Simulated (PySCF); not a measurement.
C4H11NSi.
Structure used (PBE0-D3(BJ)/def2-SVP), in Å, numbered top down from 1:
```xyz
17
C4H11NSi angstrom
C      2.156   -0.134    0.326
C      0.713    0.275    0.567
C      0.077    0.939   -0.661
C     -1.451    0.935   -0.515
Si    -1.770   -0.726    0.329
N     -0.130   -0.871    0.878
H      2.776    0.739    0.068
H      2.594   -0.598    1.223
H      2.213   -0.863   -0.498
H      0.704    1.015    1.398
H      0.362    0.350   -1.551
H      0.482    1.954   -0.803
H     -1.966    1.075   -1.477
H     -1.785    1.743    0.156
H     -2.802   -0.657    1.416
H     -2.200   -1.829   -0.591
H      0.226   -1.515    1.572
```

All values: PBE0/pcSseg-1 and wB97X-D/def2-SVPD (PySCF, non-relativistic), on one gas-phase PBE0-D3(BJ)/def2-SVP geometry that isn't relaxed in the solvent. The solvent is an IEF-PCM continuum (van der Waals radii × 1.2). Specific hydrogen bonds and non-electrostatic terms are outside this model.

Gas phase at PBE0/pcSseg-1: HOMO -6.49 eV, LUMO 0.90 eV, dipole 0.96 D.

**Question.** What does the continuum do to the energy, the frontier levels and the dipole at PBE0/pcSseg-1 in chloroform and acetonitrile?

**Answer.** 
| solvent | ε | E(solvent) − E(gas) (kJ/mol) | polarisation term (kJ/mol) | distortion of the solute (kJ/mol) | HOMO (eV) | LUMO (eV) | dipole (D) |
| --- | --- | --- | --- | --- | --- | --- | --- |
| chloroform | 4.711 | -6.07 | -6.43 | 0.36 | -6.45 | 0.95 | 1.18 |
| acetonitrile | 35.69 | -8.55 | -9.29 | 0.74 | -6.46 | 0.95 | 1.27 |

The first energy column is the sum of the next two and covers electrostatics alone. From chloroform to acetonitrile the lowering changes by a factor 1.41, Onsager's factor (ε − 1)/(2ε + 1) by 1.35 and ε itself by 7.6.

**Question.** Give the dipole vector in the frame of the coordinates (D, pointing from negative to positive charge), gas and acetonitrile.

**Answer.** Gas (0.78, 0.46, 0.30), solvent (1.00, 0.66, 0.43). Its length changes by +33 % and its direction by 3°.

**Question.** Which ESP-fitted charges (PBE0/pcSseg-1) respond most in acetonitrile (means over atoms taken as equivalent)?

**Answer.** 
| atoms | environment | gas (e) | solvent (e) | change |
| --- | --- | --- | --- | --- |
| N6 | silicon-bound nitrogen | -0.791 | -0.836 | -0.045 |
| C1 | methyl carbon | -0.662 | -0.691 | -0.029 |
| H17 | N–H hydrogen | +0.364 | +0.391 | +0.027 |
| Si5 | SiH2 silicon | +0.642 | +0.667 | +0.025 |
| C2 | sp3 carbon bound to nitrogen | +0.378 | +0.401 | +0.023 |
| C4 | sp3 carbon bound to silicon | -0.422 | -0.439 | -0.017 |

**Question.** Which Mayer bond orders change most in acetonitrile?

**Answer.** 
```json
{"bond": "Si5–N6", "length (Å)": "1.735", "gas": "1.006", "solvent": "1.023", "change": "+0.017"}
{"bond": "C4–Si5", "length (Å)": "1.890", "gas": "0.916", "solvent": "0.923", "change": "+0.007"}
{"bond": "N6–H17", "length (Å)": "1.011", "gas": "0.929", "solvent": "0.922", "change": "-0.007"}
{"bond": "N6–C2", "length (Å)": "1.456", "gas": "0.937", "solvent": "0.931", "change": "-0.006"}
{"bond": "Si5–H16", "length (Å)": "1.500", "gas": "0.903", "solvent": "0.897", "change": "-0.006"}
{"bond": "Si5–H15", "length (Å)": "1.501", "gas": "0.905", "solvent": "0.901", "change": "-0.004"}
{"bond": "C4–H13", "length (Å)": "1.100", "gas": "0.954", "solvent": "0.951", "change": "-0.003"}
{"bond": "C1–C2", "length (Å)": "1.519", "gas": "1.045", "solvent": "1.047", "change": "+0.002"}
```

**Question.** How do the nuclear quadrupole coupling constants eQVzz/h respond in acetonitrile?

**Answer.** 
| nucleus | Q (barn) | gas (MHz) | solvent (MHz) | η gas | η solvent |
| --- | --- | --- | --- | --- | --- |
| 14N at N6 | 0.02044 | -5.21 | -5.04 | 0.34 | 0.34 |

Gas phase at wB97X-D/def2-SVPD: HOMO -8.40 eV, LUMO 2.20 eV, dipole 0.97 D.

**Question.** What does the continuum do to the energy, the frontier levels and the dipole at wB97X-D/def2-SVPD in chloroform and acetonitrile?

**Answer.** 
```
     solvent      ε  E(solvent) − E(gas) (kJ/mol)  polarisation term (kJ/mol)  distortion of the solute (kJ/mol)  HOMO (eV)  LUMO (eV)  dipole (D)
  chloroform  4.711                         -6.20                       -6.66                               0.46      -8.36       2.29        1.21
acetonitrile  35.69                         -8.77                       -9.71                               0.94      -8.36       2.30        1.32
```

**Question.** How does the static polarisability (wB97X-D/def2-SVPD, frozen core, with the continuum's full static response) change?

**Answer.** 
| medium | isotropic (au) | principal values (au) | ⟨r²⟩ of the electrons (bohr²) |
| --- | --- | --- | --- |
| gas | 80.7 | 71.1, 78.8, 92.4 | 780.0 |
| chloroform | 100.7 | 91.5, 98.3, 112.4 | 779.9 |
| acetonitrile | 110.5 | 103.2, 107.6, 120.7 | 779.8 |

The isotropic value in acetonitrile is 1.37 times the gas-phase one; no cavity-field correction is applied. ⟨r²⟩ is taken about the centre of nuclear charge.

The pairwise dispersion term of wB97X-D wasn't added to the energies; at a given geometry it leaves orbitals and properties as they are.

Wall times with 17 atoms in the input: PBE0/pcSseg-1 NMR shielding (3 runs), 20 to 62 s each; TDDFT wB97X-D/def2-SVPD (3 runs), 69 to 94 s each. They ran on one thread (processor not recorded). Each time covers all that its run computed.
